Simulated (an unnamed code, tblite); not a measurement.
Complexes of Cu with 10 d electrons: vertical triplet (eV) at several levels, gas phase, relaxed structures; the unnamed code, xTB through tblite. Core potentials for I in the def2 sets, no spin–orbit coupling. xTB has no spin-polarisation term. Names give formal oxidation states. A dash marks a value that wasn't run or was left out as unsound. The structures are stationary points that may keep the symmetry of their start. Remarks come from the PBE and PBE0 runs and from stability tests at other levels; not every state was tested. HOMO above LUMO (over both spins in singlets and doublets, within one spin in higher multiplets; at PBE or PBE0), or a gap under 0.15 eV within one spin, warns that the state may not be the lowest or that an electron is smeared out.

```csv
species,state,geometry,GFN1-xTB,GFN2-xTB,PBE-D4/def2-TZVP,r2SCAN-D4/def2-TZVP,PBE0-D4/def2-TZVP,remarks
Cu(IMe)(CN) (C6H8CuN3),singlet,PBE-D4/def2-SVP,3.34,2.89,4.07,4.03,4.17,gap within one spin near zero at PBE or PBE0 (triplet)
[Cu(NH3)2]+ (CuN2H6⁺),singlet,PBE0-D4/def2-TZVP,6.16,–,4.95,4.77,4.69,–
Cu(AsMe3)H (C3H10AsCu),singlet,PBE-D4/def2-SVP,4.42,4.89,4.36,4.18,4.25,–
Cu(CNMe)Cl (C2H3ClCuN),singlet,r2SCAN-D4/def2-SVP,3.64,3.90,4.44,4.40,4.29,–
Cu(CO)(CN) (CuC2NO),singlet,PBE0-D4/def2-SVP,2.67,2.56,3.98,3.85,3.84,–
Cu(NCMe)(NH2) (C2H5CuN2),singlet,PBE-D4/def2-SVP,3.21,3.30,3.60,3.60,3.68,gap within one spin near zero at PBE or PBE0 (triplet)
Cu(IH)(SH) (C3H5CuN2S),singlet,r2SCAN-D4/def2-SVP,3.51,3.45,3.61,3.62,3.87,–
Cu(NH3)I (CuINH3),singlet,PBE-D4/def2-TZVP,6.29,–,3.86,4.04,4.24,gap within one spin near zero at PBE or PBE0 (triplet)
[Cu(N2)2]+ (CuN4⁺),singlet,PBE-D4/def2-SVP,2.79,3.03,5.27,5.11,5.26,–
Cu(IMe)F (C5H8CuFN2),singlet,PBE-D4/def2-SVP,3.33,3.67,3.88,3.84,3.93,–
```

Timing: r2SCAN-D4/def2-SVP relaxation in the unnamed code (2 runs, 8 to 12 atoms), 15 to 73 s each on 4 threads. The times give a sense of scale. The hosts were shared, so the times are rough. The unnamed code was a development build.
